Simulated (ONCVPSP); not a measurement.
**PBEsol ONCV dataset for thorium, fully relativistic all-electron reference.**

ONCVPSP 4.0.1 was run on this input:

```
# ATOM AND REFERENCE CONFIGURATION
# atsym  z   nc   nv     iexc    psfile
  Th 90.00   13    4  -116133      upf
#
#   n    l    f
    1    0    2.00
    2    0    2.00
    2    1    6.00
    3    0    2.00
    3    1    6.00
    3    2   10.00
    4    0    2.00
    4    1    6.00
    4    2   10.00
    4    3   14.00
    5    0    2.00
    5    1    6.00
    5    2   10.00
    6    0    2.00
    6    1    6.00
    6    2    2.00
    7    0    2.00
#
# PSEUDOPOTENTIAL AND OPTIMIZATION
# lmax
    3
#
#   l,   rc,      ep,       ncon, nbas, qcut
    0    2.85    0.00    4    7    4.00
    1    2.80    0.00    4    7    5.00
    2    3.90    0.00    3    8    4.40
    3    3.90    0.43    4    8    3.10
#
# LOCAL POTENTIAL
# lloc, lpopt,  rc(5),   dvloc0
    4    5    2.65    0.00
#
# VANDERBILT-KLEINMAN-BYLANDER PROJECTORs
# l, nproj, debl
    0    2    2.40
    1    1    3.40
    2    1    1.70
    3    2    0.90
#
# MODEL CORE CHARGE
# icmod, fcfact, rcfact
    3    3.50    1.60
#
# LOG DERIVATIVE ANALYSIS
# epsh1, epsh2, depsh
   -3.00    5.00    0.02
#
# OUTPUT GRID
# rlmax, drl
    6.00    0.01
#
# TEST CONFIGURATIONS
# ncnf
    4
# nvcnf
#   n    l    f
    4
    6    0    2.00
    6    1    6.00
    6    2    2.00
    7    0    1.00
#
    4
    6    0    2.00
    6    1    6.00
    6    2    2.00
    7    0    0.00
#
    4
    6    0    2.00
    6    1    6.00
    6    2    1.00
    7    0    0.00
#
    5
    6    0    2.00
    6    1    6.00
    6    2    2.00
    7    0    0.00
    5    3    1.00
#
```

Command:

```bash
oncvpspr.x < Th.dat > Th.out
```

Resulting log (shortened: citation, most of the input echo, consistency checks and plot data are left out):

```
ONCVPSP  (Optimized Norm-Conservinng Vanderbilt PSeudopotential)
relativistic version 4.0.1

#   n    l    f        energy (Ha)
    1    0    2.00    -4.0343893D+03
    2    0    2.00    -7.4727395D+02
    2    1    6.00    -5.9377949D+02    -7.1994369D+02
    3    0    2.00    -1.8723244D+02
    3    1    6.00    -1.4595406D+02    -1.7484965D+02
    3    2   10.00    -1.2030810D+02    -1.2623563D+02
    4    0    2.00    -4.7047278D+01
    4    1    6.00    -3.4065079D+01    -4.1515895D+01
    4    2   10.00    -2.3845136D+01    -2.5222492D+01
    4    3   14.00    -1.1892025D+01    -1.2243177D+01
    5    0    2.00    -1.0358946D+01
    5    1    6.00    -6.5432508D+00    -8.2541419D+00
    5    2   10.00    -3.2195300D+00    -3.4710405D+00
    6    0    2.00    -1.6792744D+00
    6    1    6.00    -7.8354455D-01    -1.0727341D+00
    6    2    2.00    -1.0645359D-01    -1.2560547D-01
    7    0    2.00    -1.6359458D-01

Reference configufation results
  iterations    23
  all-electron total energy (Ha)   -2.65298982D+04

Begin loop to  construct optimized pseudo wave functions
and semi-local pseudopoentials for all angular momenta

Calculating optimized projector #   1

 for l=   0

    Fraction of norm inside rc  0.986947
    Optimizing pswf for qcut=   4.00 a_B^-1,  ecut=   7.98 Ha
    Residual kinetic energy error=  8.47D-06 Ha

    Energy error per electron        Cutoff
         Ha          eV             Ha
         0.01000     0.27211        2.13
         0.00100     0.02721        4.89
         0.00010     0.00272        6.59
         0.00001     0.00027        7.88

Calculating optimized projector #   2

 for l=   0

    Fraction of norm inside rc  0.166820
    Optimizing pswf for qcut=   4.00 a_B^-1,  ecut=   7.98 Ha
    Residual kinetic energy error=  5.50D-05 Ha

    Energy error per electron        Cutoff
         Ha          eV             Ha
         0.01000     0.27211        1.98
         0.00100     0.02721        5.57
         0.00010     0.00272        7.50
         0.00001     0.00027       17.56

Calculating optimized projector #   1

 for l=   1

    Fraction of norm inside rc  0.898813
    Optimizing pswf for qcut=   5.00 a_B^-1,  ecut=  12.48 Ha
    Residual kinetic energy error=  5.00D-07 Ha

    Energy error per electron        Cutoff
         Ha          eV             Ha
         0.01000     0.27211        3.00
         0.00100     0.02721        7.19
         0.00010     0.00272        9.32
         0.00001     0.00027       10.79

Calculating optimized projector #   1

 for l=   1

    Fraction of norm inside rc  0.955142
    Optimizing pswf for qcut=   5.00 a_B^-1,  ecut=  12.48 Ha
    Residual kinetic energy error=  2.06D-07 Ha

    Energy error per electron        Cutoff
         Ha          eV             Ha
         0.01000     0.27211        3.98
         0.00100     0.02721        5.10
         0.00010     0.00272        6.31
         0.00001     0.00027        9.77

Calculating optimized projector #   1

 for l=   2

    Fraction of norm inside rc  0.747455
    Optimizing pswf for qcut=   4.40 a_B^-1,  ecut=   9.67 Ha
    Residual kinetic energy error=  2.61D-10 Ha

    Energy error per electron        Cutoff
         Ha          eV             Ha
         0.01000     0.27211        3.12
         0.00100     0.02721        4.42
         0.00010     0.00272        5.53
         0.00001     0.00027        6.53

Calculating optimized projector #   1

 for l=   2

    Fraction of norm inside rc  0.790290
    Optimizing pswf for qcut=   4.40 a_B^-1,  ecut=   9.67 Ha
    Residual kinetic energy error=  4.44D-10 Ha

    Energy error per electron        Cutoff
         Ha          eV             Ha
         0.01000     0.27211        3.34
         0.00100     0.02721        4.70
         0.00010     0.00272        5.86
         0.00001     0.00027        6.79

WARNING wellstate: localized bound state found for n= 5 l= 3
WARNING this state with energy -0.12593474
WARNING will be used for the first projector

   Wellstate for l =  3  n =  7 kap= -4
     eigenvalue =   0.7741
     asymptotic potential =   1.2741
     half-point radius =  6.7737

Calculating optimized projector #   1

 for l=   3

    Fraction of norm inside rc  0.979370
    Optimizing pswf for qcut=   3.10 a_B^-1,  ecut=   4.81 Ha
    Residual kinetic energy error=  1.56D-02 Ha

    Energy error per electron        Cutoff
         Ha          eV             Ha
         0.01000     0.27211        5.95
         0.00100     0.02721       16.23
         0.00010     0.00272       20.67
         0.00001     0.00027       30.40

Calculating optimized projector #   2

 for l=   3

    Fraction of norm inside rc  0.406412
    Optimizing pswf for qcut=   3.10 a_B^-1,  ecut=   4.81 Ha
    Residual kinetic energy error=  1.40D-01 Ha

    Energy error per electron        Cutoff
         Ha          eV             Ha
         0.01000     0.27211       16.51
         0.00100     0.02721       22.38
         0.00010     0.00272       27.44
         0.00001     0.00027       38.18

   Wellstate for l =  3  n =  5 kap=  3
     eigenvalue =   0.4300

   Wellstate for l =  3  n =  7 kap=  3
     eigenvalue =   0.7501

Calculating optimized projector #   1

 for l=   3

    Fraction of norm inside rc  0.983600
    Optimizing pswf for qcut=   3.10 a_B^-1,  ecut=   4.81 Ha
    Residual kinetic energy error=  1.64D-02 Ha

    Energy error per electron        Cutoff
         Ha          eV             Ha
         0.01000     0.27211        6.02
         0.00100     0.02721       16.31
         0.00010     0.00272       20.80
         0.00001     0.00027       30.64

Calculating optimized projector #   2

 for l=   3

    Fraction of norm inside rc  0.408538
    Optimizing pswf for qcut=   3.10 a_B^-1,  ecut=   4.81 Ha
    Residual kinetic energy error=  1.46D-01 Ha

    Energy error per electron        Cutoff
         Ha          eV             Ha
         0.01000     0.27211       17.75
         0.00100     0.02721       22.45
         0.00010     0.00272       27.76
         0.00001     0.00027       38.83

Construct Vanderbilt / Kleinmman-Bylander projectors

B matrix Hermiticity error, ll=  0  kap= -1
   1   2    1.4280D-04

  Orthonormal projector coefficients  1.2666E+00 -1.1616E+00

B matrix Hermiticity error, ll=  3  kap= -4
   1   2   -8.6221D-05

  Orthonormal projector coefficients -2.6263E+00 -1.2830E+00

B matrix Hermiticity error, ll=  3  kap=  3
   1   2   -9.0074D-05

  Orthonormal projector coefficients -2.6595E+00 -1.3120E+00

 Orthonormal scalar projector coefficients, l =  1
  5.6865E-01 -5.0388E-01

 Orthonormal spin-orbit projector coefficients, l =  1
  2.2643E+00  2.5308E-01

 Orthonormal scalar projector coefficients, l =  2
  5.5811E-01  1.0663E-03

 Orthonormal spin-orbit projector coefficients, l =  2
  2.6706E-02 -1.4856E-02

 Orthonormal scalar projector coefficients, l =  3
 -2.6405E+00 -1.2954E+00 -2.6831E-05 -2.0671E-06

 Orthonormal spin-orbit projector coefficients, l =  3
  1.1502E-02  8.0110E-03 -1.6127E-03 -1.4185E-04

Model core correction analysis
  based on d2Exc/dn_idn_j

d2excae - all-electron derivatives

   -1.961321D-02   -1.529295D-02   -4.431855D-03   -1.532498D-03
   -1.529304D-02   -1.533283D-02   -7.572523D-03   -2.667174D-03
   -4.431884D-03   -7.572491D-03   -1.202253D-02   -1.148396D-02
   -1.532509D-03   -2.667041D-03   -1.148228D-02   -1.697109D-02

d2excps - pseudofunction derivatives with no core correction

   -4.025395D-02   -2.496798D-02   -6.970004D-03   -3.604371D-03
   -2.496921D-02   -2.362808D-02   -1.107542D-02   -3.898128D-03
   -6.970262D-03   -1.107539D-02   -1.568781D-02   -1.421300D-02
   -3.605191D-03   -3.897890D-03   -1.420999D-02   -2.055230D-02

rms 2nd derivative error    6.947475E-03

rmatch, rhocmatch    1.3581    2.7890

Teter function model core charge with specified parameters

d2excps - pseudofunction derivatives with core correction

   -2.218312D-02   -1.589168D-02   -5.219118D-03   -2.071691D-03
   -1.589168D-02   -1.694674D-02   -9.333863D-03   -3.362997D-03
   -5.219048D-03   -9.333656D-03   -1.510396D-02   -1.421810D-02
   -2.071677D-03   -3.362741D-03   -1.421514D-02   -2.047899D-02

rms 2nd derivative error    1.865202E-03

Pseudoatom total energy  -36.860824

Diagnostic tests using Vanderbilt-Kleinman-Bylander pseudopotentials
  relativistic with J = L +/- 1/2 projectors

   l  kap   rcore       rmatch      e in        delta e    norm test   slope test

   0  -1   2.8516034   2.9381842  -1.6792744  -0.0000017   1.0006529   1.0006401
   0  -1   2.8516034   2.9381842  -0.1635946  -0.0000009   0.9998653   0.9998817

   1  -2   2.8008843   2.8859253  -0.7835446  -0.0000006   0.9999978   1.0000011
   1   1   2.8008843   2.8859253  -1.0727341   0.0000002   1.0000145   1.0000106

   2  -3   3.9154537   4.0343354  -0.1064536  -0.0000006   0.9999989   1.0000013
   2   2   3.9154537   4.0343354  -0.1256055  -0.0000004   0.9999998   0.9999965

   3  -4   3.9154537   4.0343354  -0.1259347  -0.0000001   1.0001557   1.0001599
   3   3   3.9154537   4.0343354  -0.1499249  -0.0000001   1.0001678   1.0001674
   3  -4   3.9154537   4.0343354   0.7740653   0.0000012   1.0000640   1.0000640
   3   3   3.9154537   4.0343354   0.7688798   0.0000012   1.0000643   1.0000643

Diagnostic tests using Vanderbilt-Kleinman-Bylander pseudopotentials
  relativistic with scalar and spin-orbit non-local projectors

   l  kap   rcore       rmatch      e in        delta e    norm test   slope test

   0  -1   2.8516034   2.9381842  -1.6792744  -0.0000017   1.0006529   1.0006401
   0  -1   2.8516034   2.9381842  -0.1635946  -0.0000009   0.9998653   0.9998817

   1  -2   2.8008843   2.8859253  -0.7835446  -0.0000006   0.9999978   1.0000011
   1   1   2.8008843   2.8859253  -1.0727341   0.0000002   1.0000145   1.0000106

   2  -3   3.9154537   4.0343354  -0.1064536  -0.0000006   0.9999989   1.0000013
   2   2   3.9154537   4.0343354  -0.1256055  -0.0000004   0.9999998   0.9999965

   3  -4   3.9154537   4.0343354  -0.1259347   0.0000045   1.0001498   1.0001657
   3   3   3.9154537   4.0343354  -0.1499249   0.0000046   1.0001628   1.0001728
   3  -4   3.9154537   4.0343354   0.7740653   0.0000018   1.0000633   1.0000633
   3   3   3.9154537   4.0343354   0.7688798   0.0000018   1.0000635   1.0000635

Ghost test for J = L + 1/2

 Testing for bound ghosts
   n   l    E NL Schr. Eq   E Basis Diag.   E Cutoff

   1   0       -1.679276       -1.679276     23.60
   2   0       -0.163596       -0.159700     23.60

   2   1       -0.783545       -0.783544     20.01

   3   2       -0.106454       -0.106367     16.88

   4   3       -0.125935       -0.125902     25.48

 Testing for highly-localized positive-energy ghosts
       l    <radius>/rc     E Basis Diag.   E Cutoff

       0        0.861654        0.506179     23.60  WARNING - GHOST(+)

Ghost test for J = L - 1/2

 Testing for bound ghosts
   n   l    E NL Schr. Eq   E Basis Diag.   E Cutoff

   1   0       -1.679276       -1.679276     23.60
   2   0       -0.163596       -0.159700     23.60

   2   1       -1.072734       -1.072734     20.01

   3   2       -0.125606       -0.125559     16.88

   4   3       -0.149925       -0.149891     25.48

 Testing for highly-localized positive-energy ghosts
       l    <radius>/rc     E Basis Diag.   E Cutoff

       0        0.861654        0.506179     23.60  WARNING - GHOST(+)

Test configuration 0

   n   l kap    f        eae           eps        diff
   1   0  -1  2.0000-4034.38933014
   2   0  -1  2.0000 -747.27394512
   2   1  -2  4.0000 -593.77949366
   2   1   1  2.0000 -719.94368785
   3   0  -1  2.0000 -187.23243556
   3   1  -2  4.0000 -145.95406012
   3   1   1  2.0000 -174.84965229
   3   2  -3  6.0000 -120.30810248
   3   2   2  4.0000 -126.23563072
   4   0  -1  2.0000  -47.04727751
   4   1  -2  4.0000  -34.06507931
   4   1   1  2.0000  -41.51589532
   4   2  -3  6.0000  -23.84513643
   4   2   2  4.0000  -25.22249174
   4   3  -4  8.0000  -11.89202531
   4   3   3  6.0000  -12.24317730
   5   0  -1  2.0000  -10.35894644
   5   1  -2  4.0000   -6.54325080
   5   1   1  2.0000   -8.25414191
   5   2  -3  6.0000   -3.21953003
   5   2   2  4.0000   -3.47104047
   6   0  -1  2.0000   -1.67927439   -1.67927610   -1.71E-06
   6   1  -2  4.0000   -0.78354455   -0.78354511   -5.58E-07
   6   1   1  2.0000   -1.07273415   -1.07273397    1.76E-07
   6   2  -3  1.2000   -0.10645359   -0.10645421   -6.21E-07
   6   2   2  0.8000   -0.12560547   -0.12560586   -3.89E-07
   7   0  -1  2.0000   -0.16359458   -0.16359552   -9.37E-07

    Total energies and differences
      AE_ref= -2.65298982E+04  AE_tst= -2.65298982E+04  dif=  0.00E+00
      PS_ref= -3.68608238E+01  PS_tst= -3.68608238E+01  dif= -3.63E-10
      PSP excitation error=  3.63E-10

Test configuration 1

psatom_r: WARNING lschvkbb convergence error n,l,kap,iter=   2   1   1

ea(ii),et,emin,emax -1.111260E+00 -1.222386E+00 -1.222386E+00 -1.222386E+00

psatom_r: WARNING lschvkbb convergence error n,l,kap,iter=   3   2  -3

ea(ii),et,emin,emax -1.269404E-01 -1.142464E-01 -1.142464E-01 -1.142464E-01

psatom_r: WARNING lschvkbb convergence error n,l,kap,iter=   1   0  -1

ea(ii),et,emin,emax -1.617021E+00 -1.455319E+00 -1.455319E+00 -1.455319E+00

psatom_r: WARNING lschvkbb convergence error n,l,kap,iter=   2   1  -2

ea(ii),et,emin,emax -7.610168E-01 -6.849151E-01 -6.849151E-01 -6.849151E-01

psatom_r: WARNING lschvkbb convergence error n,l,kap,iter=   3   2  -3

ea(ii),et,emin,emax -1.269404E-01 -1.142464E-01 -1.142464E-01 -1.142464E-01

psatom_r: WARNING lschvkbb convergence error n,l,kap,iter=   2   0  -1

ea(ii),et,emin,emax -1.730182E-01 -1.557164E-01 -1.557164E-01 -1.557164E-01
run_config_r: WARNING for fully non-local PS atom,
 WARNING no output for configuration 2

Test configuration 2

psatom_r: WARNING lschvkbb convergence error n,l,kap,iter=   2   1   1

ea(ii),et,emin,emax -1.084112E+00 -1.192523E+00 -1.192523E+00 -1.192523E+00

psatom_r: WARNING lschvkbb convergence error n,l,kap,iter=   1   0  -1

ea(ii),et,emin,emax -1.703163E+00 -1.532847E+00 -1.532847E+00 -1.532847E+00

psatom_r: WARNING lschvkbb convergence error n,l,kap,iter=   2   1  -2

ea(ii),et,emin,emax -8.054881E-01 -7.249393E-01 -7.249393E-01 -7.249393E-01

psatom_r: WARNING lschvkbb convergence error n,l,kap,iter=   3   2  -3

ea(ii),et,emin,emax -1.250694E-01 -1.125625E-01 -1.125625E-01 -1.125625E-01

psatom_r: WARNING lschvkbb convergence error n,l,kap,iter=   1   0  -1

ea(ii),et,emin,emax -1.703163E+00 -1.532847E+00 -1.532847E+00 -1.532847E+00

psatom_r: WARNING lschvkbb convergence error n,l,kap,iter=   2   1  -2

ea(ii),et,emin,emax -8.054881E-01 -7.249393E-01 -7.249393E-01 -7.249393E-01

psatom_r: WARNING lschvkbb convergence error n,l,kap,iter=   3   2  -3

ea(ii),et,emin,emax -1.250694E-01 -1.125625E-01 -1.125625E-01 -1.125625E-01

psatom_r: WARNING lschvkbb convergence error n,l,kap,iter=   2   0  -1

ea(ii),et,emin,emax -1.652592E-01 -1.487333E-01 -1.487333E-01 -1.487333E-01
run_config_r: WARNING for fully non-local PS atom,
 WARNING no output for configuration 3

Test configuration 3

psatom_r: WARNING lschvkbb convergence error n,l,kap,iter=   3   2  -3

ea(ii),et,emin,emax -1.232633E-01 -1.355896E-01 -1.355896E-01 -1.355896E-01

psatom_r: WARNING lschvkbb convergence error n,l,kap,iter=   1   0  -1

ea(ii),et,emin,emax -1.718430E+00 -1.546587E+00 -1.546587E+00 -1.546587E+00

psatom_r: WARNING lschvkbb convergence error n,l,kap,iter=   2   1  -2

ea(ii),et,emin,emax -8.192032E-01 -7.372829E-01 -7.372829E-01 -7.372829E-01

psatom_r: WARNING lschvkbb convergence error n,l,kap,iter=   3   2  -3

ea(ii),et,emin,emax -1.232633E-01 -1.109370E-01 -1.109370E-01 -1.109370E-01

psatom_r: WARNING lschvkbb convergence error n,l,kap,iter=   2   0  -1

ea(ii),et,emin,emax -1.898171E-01 -1.708354E-01 -1.708354E-01 -1.708354E-01
run_config_r: WARNING for fully non-local PS atom,
 WARNING no output for configuration 4

Test configuration 4

psatom_r: WARNING lschvkbb convergence error n,l,kap,iter=   2   1   1

ea(ii),et,emin,emax -1.084112E+00 -1.192523E+00 -1.192523E+00 -1.192523E+00

psatom_r: WARNING lschvkbb convergence error n,l,kap,iter=   1   0  -1

ea(ii),et,emin,emax -1.703163E+00 -1.532847E+00 -1.532847E+00 -1.532847E+00

psatom_r: WARNING lschvkbb convergence error n,l,kap,iter=   2   1  -2

ea(ii),et,emin,emax -8.054881E-01 -7.249393E-01 -7.249393E-01 -7.249393E-01

psatom_r: WARNING lschvkbb convergence error n,l,kap,iter=   3   2  -3

ea(ii),et,emin,emax -1.250694E-01 -1.125625E-01 -1.125625E-01 -1.125625E-01

psatom_r: WARNING lschvkbb convergence error n,l,kap,iter=   1   0  -1

ea(ii),et,emin,emax -1.703163E+00 -1.532847E+00 -1.532847E+00 -1.532847E+00

psatom_r: WARNING lschvkbb convergence error n,l,kap,iter=   2   1  -2

ea(ii),et,emin,emax -8.054881E-01 -7.249393E-01 -7.249393E-01 -7.249393E-01

psatom_r: WARNING lschvkbb convergence error n,l,kap,iter=   3   2  -3

ea(ii),et,emin,emax -1.250694E-01 -1.125625E-01 -1.125625E-01 -1.125625E-01

psatom_r: WARNING lschvkbb convergence error n,l,kap,iter=   2   0  -1

ea(ii),et,emin,emax -1.652592E-01 -1.487333E-01 -1.487333E-01 -1.487333E-01
run_config_r: WARNING for fully non-local PS atom,
 WARNING no output for configuration 5
```

The run took about 10 s on one core of a shared server CPU.
